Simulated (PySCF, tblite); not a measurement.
Isomers of C7H11PS, one GFN2-xTB conformer each. Single-point energies are computed at PBE0/pcSseg-1 (PySCF, gas phase, no added dispersion term), electronic only.

| SMILES | GFN2-xTB relative energy (kJ/mol) |
| --- | --- |
| CC[P@@]1(=S)C=CC(C)=C1 | 0.0 |
| C=C[C@H]1C[P@](=S)(C=C)C1 | 111.4 |
| Cc1pcc(C(C)C)s1 | 21.9 |
| C=CC1=C(C)P1CSC | 261.5 |
| S=[P@]1(C2CC2)C=CCC1 | 9.2 |
| C=CC1=C[P@]1(=S)CCC | 210.6 |

Conformers: `[CH3:1][CH2:2][P@@:3]1(=[S:4])[CH:5]=[CH:6][C:7]([CH3:8])=[CH:9]1` with C1–C2–P3–S4 -178°; `[CH2:1]=[CH:2][C@H:3]1[CH2:4][P@:5](=[S:6])([CH:7]=[CH2:8])[CH2:9]1` with C1–C2–C3–C4 122°, C4–P5–C7–C8 139°, C2–C3–C4–P5 138°, C3–C4–P5–S6 -136°, C4–P5–C9–C3 15°, C2–C3–C9–P5 -138°; `[CH3:1][c:2]1[p:3][cH:4][c:5]([CH:6]([CH3:7])[CH3:8])[s:9]1` with C4–C5–C6–C7 -62°; `[CH2:1]=[CH:2][C:3]1=[C:4]([CH3:5])[P:6]1[CH2:7][S:8][CH3:9]` with C1–C2–C3–C4 175°, C4–P6–C7–S8 39°, P6–C7–S8–C9 64°; `[S:1]=[P@:2]1([CH:3]2[CH2:4][CH2:5]2)[CH:6]=[CH:7][CH2:8][CH2:9]1` with S1–P2–C3–C4 -26°, P2–C3–C4–C5 106°, S1–P2–C6–C7 -128°, C6–C7–C8–C9 14°, C7–C8–C9–P2 -17°; `[CH2:1]=[CH:2][C:3]1=[CH:4][P@:5]1(=[S:6])[CH2:7][CH2:8][CH3:9]` with C1–C2–C3–C4 -169°, C4–P5–C7–C8 -162°, P5–C7–C8–C9 61°.

Problem. What does PBE0/pcSseg-1 give for the same structures?

Solution. 
| SMILES | PBE0/pcSseg-1 E (Eh) | PBE0/pcSseg-1 (kJ/mol) | GFN2-xTB (kJ/mol) | point group |
| --- | --- | --- | --- | --- |
| Cc1pcc(C(C)C)s1 | -1012.24223 | 0.0 | 21.9 | Cs |
| CC[P@@]1(=S)C=CC(C)=C1 | -1012.24178 | 1.2 | 0.0 | C1 |
| S=[P@]1(C2CC2)C=CCC1 | -1012.23402 | 21.5 | 9.2 | C1 |
| C=C[C@H]1C[P@](=S)(C=C)C1 | -1012.20562 | 96.1 | 111.4 | near Cs |
| C=CC1=C[P@]1(=S)CCC | -1012.17682 | 171.7 | 210.6 | C1 |
| C=CC1=C(C)P1CSC | -1012.15761 | 222.2 | 261.5 | C1 |

GFN2-xTB puts CC[P@@]1(=S)C=CC(C)=C1 lowest instead; measured from each level's own lowest isomer, the values differ by up to 39.3 kJ/mol (C=CC1=C(C)P1CSC: 261.5 against 222.2). As drawn, the lowest has an aromatic ring, which the highest lacks; the highest has a three-membered ring and a C=C bond outside aromatic rings, which the lowest lacks. Neighbours about 10 kJ/mol apart or less (Cc1pcc(C(C)C)s1 and CC[P@@]1(=S)C=CC(C)=C1) can change places with a better method, another conformer or zero-point energy.

Problem. Which frontier levels, dipoles and rotational constants go with these structures?

Solution. 
| SMILES | HOMO (eV, PBE0/pcSseg-1) | LUMO (eV) | dipole (D) | A, B, C (MHz) |
| --- | --- | --- | --- | --- |
| Cc1pcc(C(C)C)s1 | -6.45 | -1.09 | 1.57 | 2319, 764.9, 658.5 |
| CC[P@@]1(=S)C=CC(C)=C1 | -6.24 | -1.99 | 5.33 | 1572, 971.5, 754.8 |
| S=[P@]1(C2CC2)C=CCC1 | -6.38 | -0.57 | 4.99 | 1749, 994.3, 822.7 |
| C=C[C@H]1C[P@](=S)(C=C)C1 | -6.53 | -0.96 | 4.35 | 2327, 680.1, 581.0 |
| C=CC1=C[P@]1(=S)CCC | -6.34 | -1.72 | 4.53 | 1330, 946.3, 762.0 |
| C=CC1=C(C)P1CSC | -5.91 | -1.12 | 0.82 | 1881, 751.6, 662.3 |

Problem. What happens when harmonic zero-point energies from GFN2-xTB frequencies are added?

Solution. 
```csv
SMILES,ZPE (kJ/mol),electronic (kJ/mol),with ZPE (kJ/mol)
Cc1pcc(C(C)C)s1,421.4,0.0,4.3
CC[P@@]1(=S)C=CC(C)=C1,416.0,1.2,0.0
S=[P@]1(C2CC2)C=CCC1,420.7,21.5,25.1
C=C[C@H]1C[P@](=S)(C=C)C1,413.1,96.1,92.0
C=CC1=C[P@]1(=S)CCC,411.9,171.7,166.5
C=CC1=C(C)P1CSC,405.9,222.2,210.9
```

The zero-point energies span 15.5 kJ/mol. CC[P@@]1(=S)C=CC(C)=C1 becomes the lowest.

Problem. As an exercise, what shares would exp(−E/RT) give at 2000 K from these electronic energies alone (no entropy, no degeneracies)?

Solution. RT = 16.629 kJ/mol: Cc1pcc(C(C)C)s1 45.3 %, CC[P@@]1(=S)C=CC(C)=C1 42.2 %, S=[P@]1(C2CC2)C=CCC1 12.4 %, C=C[C@H]1C[P@](=S)(C=C)C1 0.1 %, C=CC1=C[P@]1(=S)CCC under 0.1 %, C=CC1=C(C)P1CSC under 0.1 %.

Wall-clock times with 20 atoms in the input, where recorded: PBE0/pcSseg-1 NMR shielding in PySCF (6 runs), 43 s to 2.6 min each. They ran on one thread of Arm Neoverse V1 or Arm Neoverse V2 (where recorded). Each time covers all that its run computed. Some hosts were shared with other jobs.
